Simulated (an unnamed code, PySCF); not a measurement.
CH8ClFSi3, SMILES C[Si@H](Cl)[Si@@H](F)[SiH3]. Atoms are numbered in the order given.

```xyz
14

C      1.7107    -1.4453     1.0541
Si     1.2753    -0.1014    -0.1786
Cl     1.1372     1.7457     0.8211
Si    -0.9042    -0.3643    -1.0055
F     -1.1199    -1.9329    -1.4530
Si    -2.4115     0.1642     0.7242
H      2.6956    -1.2597     1.5104
H      0.9572    -1.4938     1.8553
H      1.7375    -2.4220     0.5431
H      2.3325     0.0310    -1.2198
H     -1.1495     0.4894    -2.2051
H     -1.9555    -0.4806     1.9907
H     -2.4533     1.6422     0.9113
H     -3.7796    -0.3327     0.3943
```

Geometry optimised at B3LYP-D3(BJ)/def2-SVP. The structure was generated by enumeration; whether it is a known compound was not checked. Other conformers were not sampled.

Two levels are set side by side: PBE-D3(BJ)/def2-SVP (unnamed code) and B3LYP-D3(BJ)/def2-SVP (unnamed code). Each level has its own optimised geometry; the coordinates shown are those of the second. Frequencies come from the Hessian of PySCF at each geometry. Differences are taken from unrounded values.

```tsv
quantity	B3LYP-D3(BJ)
mean bond length (Å)	1.622
bond C1–Si2 (Å)	1.875
bond Si2–Cl3 (Å)	2.105
bond Si2–Si4 (Å)	2.346
bond Si4–F5 (Å)	1.645
bond Si4–Si6 (Å)	2.354
bond C1–H7 (Å)	1.101
bond C1–H8 (Å)	1.101
bond C1–H9 (Å)	1.103
bond Si2–H10 (Å)	1.490
bond Si4–H11 (Å)	1.493
bond Si6–H12 (Å)	1.492
bond Si6–H13 (Å)	1.490
bond Si6–H14 (Å)	1.492
highest harmonic wavenumber (cm⁻¹)	3135
mean harmonic wavenumber (cm⁻¹)	1029
zero-point energy (kcal/mol)	52.95
```

Question: What does PBE-D3(BJ) give, and how far is it from B3LYP-D3(BJ)? (An estimate is asked for; the answer gives what the named calculation found.)

Answer: 
| quantity | PBE-D3(BJ) | PBE-D3(BJ) minus B3LYP-D3(BJ) |
|---|---|---|
| mean bond length (Å) | 1.631 | 0.009 |
| bond C1–Si2 (Å) | 1.880 | 0.005 |
| bond Si2–Cl3 (Å) | 2.108 | 0.003 |
| bond Si2–Si4 (Å) | 2.351 | 0.005 |
| bond Si4–F5 (Å) | 1.656 | 0.011 |
| bond Si4–Si6 (Å) | 2.358 | 0.004 |
| bond C1–H7 (Å) | 1.108 | 0.007 |
| bond C1–H8 (Å) | 1.108 | 0.007 |
| bond C1–H9 (Å) | 1.110 | 0.007 |
| bond Si2–H10 (Å) | 1.504 | 0.014 |
| bond Si4–H11 (Å) | 1.507 | 0.014 |
| bond Si6–H12 (Å) | 1.506 | 0.013 |
| bond Si6–H13 (Å) | 1.503 | 0.013 |
| bond Si6–H14 (Å) | 1.505 | 0.013 |
| highest harmonic wavenumber (cm⁻¹) | 3088 | -47 |
| mean harmonic wavenumber (cm⁻¹) | 998 | -31 |
| zero-point energy (kcal/mol) | 51.37 | -1.58 |

GGA bonds tend to be longer and softer than those of functionals with exact exchange. Differences between two approximate levels are no errors against the true value.
